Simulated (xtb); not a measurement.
Species: C2HClSi, SMILES `C#C[Si]Cl` (charge 0, multiplicity 3).

Problem. Give a relaxed geometry from GFN2-xTB in xtb 6.7.1.

Solution. This is not unique; one that fits is the end point of this relaxation (other conformers can exist; outside a Z-matrix the atoms follow the SMILES, hydrogens last).
Bonds (Å): C1–C2 1.215, C1–H5 1.050, C2–Si3 1.806, Si3–Cl4 2.051. Bond angles (°): C2–C1–H5 176.6, C1–C2–Si3 172.5, C2–Si3–Cl4 123.4.
